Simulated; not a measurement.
Two isomers of CH10BNSi2: A = `B[SiH2][SiH](C)N`, B = `CB(N)[SiH2][SiH3]`.

Gas-phase electronic energies from the program, PBE0-D4/def2-TZVP geometries. CCSD(T)/CBS adds triple-zeta CCSD(T) − MP2 to the extrapolated MP2 energy (def2 sets, frozen cores). DFT in def2-TZVPP. B3LYP here is the variant with VWN-RPA as its local correlation; programs differ in this. One conformer a species, not always the lowest.

Q: Which is lower in electronic energy at CCSD(T)/CBS, and by how much? (An estimate is asked.)

A: The calculation gave: B, by 110.9 kJ/mol.

Q: Give E(B) − E(A) in kJ/mol with CCSD/def2-TZVPP, CCSD(T)/def2-TZVPP, PBE0-D4, PBE-D4, MP2/def2-TZVPP, B3LYP, B2PLYP. (Estimate.)

A: the program gave: CCSD/def2-TZVPP -113.3, CCSD(T)/def2-TZVPP -114.9, PBE0-D4 -118.7, PBE-D4 -120.2, MP2/def2-TZVPP -113.4, B3LYP -116.9, B2PLYP -115.0. None reverses the order clearly.

Largest T1 diagnostic: 0.014.

In def2-TZVPP, CCSD(T) changes the Hartree–Fock value by −9.6 kJ/mol (the triples alone add −1.6 kJ/mol) and MP2 changes it by −8.1 kJ/mol.

Wall times of runs on species here (15 atoms): PBE-D4/def2-TZVPP single point (2 runs), 1.4 to 1.6 s each; CCSD(T)/def2-TZVPP single point (2 runs), 4.3 to 4.4 min each. They ran on 4 threads of AMD EPYC 9R45. The hosts were shared, and the program was a development build.
